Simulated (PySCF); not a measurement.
Match the calculated data to a structure.

All candidates are C5H11N3Si.

* 1H NMR: chemical shifts (computed TMS as zero) by class: 7.51 (1 H), 5.49 (1 H), 2.50 (3 H), 0.58 (6 H) ppm [GIAO PBE0/pcSseg-1]
* 13C NMR: chemical shifts (computed TMS as zero) by class: 143.6 (1 C), 136.6 (1 C), 12.1 (1 C), -0.7 (2 C) ppm [GIAO PBE0/pcSseg-1]
* NMR, other nuclei: isotropic shieldings of nuclei other than C and H, by class: -142 (1 N), -133 (1 N), -2 (1 N), 359 (1 Si) ppm [GIAO PBE0/pcSseg-1]
* Rotational structure: rotational constants A, B, C: 2.124, 1.049, 0.896 GHz [GFN2-xTB]
* Dipole: 4.47 D [PBE0/pcSseg-1]

The electronic properties come from PySCF, for the isolated species, density fitting. Levels stand in brackets. Isolated species at its GFN2-xTB geometry (one conformer only). NMR values are class means; diastereotopic atoms form classes of their own.

Problem. Which candidate is it?
A. `CC(C)n1nncc1[SiH3]`
B. `CCCn1cc([SiH3])nn1`
C. `Cc1cnnn1[SiH](C)C`
D. `CCn1nnc([SiH3])c1C`
E. `C[Si](C)(C)c1nnc[nH]1`

Solution. C. It is `Cc1cnnn1[SiH](C)C`. Numbering: `[CH3:1][c:2]1[cH:3][n:4][n:5][n:6]1[SiH:7]([CH3:8])[CH3:9]`. Its formula, C5H11N3Si, gives 3 degrees of unsaturation: 1 ring and 2 π bonds in the structure found (Kekulé form). 5 carbons fall into 4 classes; from least to most shielded: substituted aromatic carbon [C2] (143.6 ppm), aromatic CH next to a ring nitrogen [C3] (136.6 ppm), benzylic-type carbon [C1] (12.1 ppm), Si-methyl carbon [C8/C9] (-0.7 ppm, 2 C). Hydrogen classes from least to most shielded: 1 H on an aromatic CH next to a ring nitrogen, C3 (7.51 ppm), 1 H on an SiH silicon, Si7 (5.49 ppm), 3 H on a benzylic-type carbon, C1 (2.50 ppm), 6 H on 2 Si-methyl carbons, C8/C9 (0.58 ppm, a mean of values up to 1.4 ppm apart in this geometry). The other shieldings belong to: -142 ppm, pyridine-type nitrogen [N5]; -133 ppm, pyridine-type nitrogen [N4]; -2 ppm, pyrrole-type nitrogen [N6]; 359 ppm, SiH silicon [Si7]. The optimised geometry has point group C1 and is an asymmetric top.

The others, at the same levels:
- `CCn1nnc([SiH3])c1C` fails: it has 5 carbon classes against 4; its computed 13C shifts are 145.4 (1 C), 137.4 (1 C), 44.2 (1 C), 18.4 (1 C), 11.2 (1 C) ppm, 1H shifts are 4.59 (3 H), 4.41 (2 H), 2.49 (3 H), 1.39 (3 H) ppm and rotational constant A is 2.867 GHz (against 2.124 GHz).
- `CCCn1cc([SiH3])nn1` fails: it has 5 carbon classes against 4; its computed 13C shifts are 139.8 (1 C), 138.0 (1 C), 52.7 (1 C), 29.0 (1 C), 13.5 (1 C) ppm, 1H shifts are 7.59 (1 H), 4.56 (3 H), 4.43 (2 H), 1.83 (2 H), 0.87 (3 H) ppm and rotational constant A is 3.140 GHz (against 2.124 GHz).
- `C[Si](C)(C)c1nnc[nH]1` fails: it has 3 carbon classes against 4; its computed 13C shifts are 155.2 (1 C), 141.6 (1 C), -0.9 (3 C) ppm, 1H shifts are 8.93 (1 H), 8.02 (1 H), 0.37 (9 H) ppm and rotational constant A is 2.332 GHz (against 2.124 GHz).
- `CC(C)n1nncc1[SiH3]` fails: its computed 13C shifts are 145.6 (1 C), 127.3 (1 C), 54.7 (1 C), 26.4 (2 C) ppm, 1H shifts are 7.81 (1 H), 4.51 (3 H), 4.41 (1 H), 1.76 (6 H) ppm and rotational constant A is 1.753 GHz (against 2.124 GHz).

Each candidate is one conformer, not necessarily the lowest. The conformers computed, where there is a choice (atom-mapped SMILES and torsion angles):
- `[CH3:1][c:2]1[cH:3][n:4][n:5][n:6]1[SiH:7]([CH3:8])[CH3:9]`: N5–N6–Si7–C8 -74°
- `[CH3:1][CH2:2][n:3]1[n:4][n:5][c:6]([SiH3:7])[c:8]1[CH3:9]`: C1–C2–N3–N4 94°
- `[CH3:1][CH2:2][CH2:3][n:4]1[cH:5][c:6]([SiH3:7])[n:8][n:9]1`: C1–C2–C3–N4 65°, C2–C3–N4–C5 -95°
- `[CH3:1][Si:2]([CH3:3])([CH3:4])[c:5]1[n:6][n:7][cH:8][nH:9]1`: C1–Si2–C5–N6 61°
- `[CH3:1][CH:2]([CH3:3])[n:4]1[n:5][n:6][cH:7][c:8]1[SiH3:9]`: C1–C2–N4–N5 -60°

Time and hardware: 5 timed runs behind this (PBE0/pcSseg-1 NMR shielding; inputs of 20 atoms) needed 90 s to 2.6 min of wall time each (median 2.1 min), on one thread of Arm Neoverse N1 (where recorded). Some hosts were shared with other jobs, which can slow a run.
